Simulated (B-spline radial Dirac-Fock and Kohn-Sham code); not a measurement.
# Fm²⁺: non-radiative channels of the M5 vacancy

System: Fm²⁺, configuration [Rn] 5f12.

Calculated with a B-spline atomic structure program, using independent-particle radiative and Coulomb Auger rates from relativistic LDA hole-state orbitals, with Dirac-Fock energies. Kinetic energies are configuration averages from the vacuum level; the two-hole energies are estimated from single-hole states.

| transition | kinetic energy (eV) | width (meV) | share (%) |
| --- | --- | --- | --- |
| M5-N1N5 | 1473.3 | 132 | 3.0 |
| M5-N2N5 | 1670.9 | 132 | 3.0 |
| M5-N3N5 | 2051.8 | 184 | 4.2 |
| M5-N4N5 | 2360.1 | 268 | 6.1 |
| M5-N5N5 | 2428.0 | 292 | 6.7 |
| M5-N4N7 | – | 167 | 3.8 |
| M5-N5N6 | – | 261 | 5.9 |
| M5-N5N7 | – | 423 | 9.7 |
| M5-N6N7 | – | 764 | 17.4 |
| M5-N7N7 | – | 519 | 11.8 |

A dash stands for an energy that rests on an unreliable hole state.

The listed channels hold 72 % of the non-radiative rate. Summed by principal shells, of 4.38 eV in all: MNN 78.3 %, MNO 19.7 %, MOO 1.3 %, MNP 0.7 %.
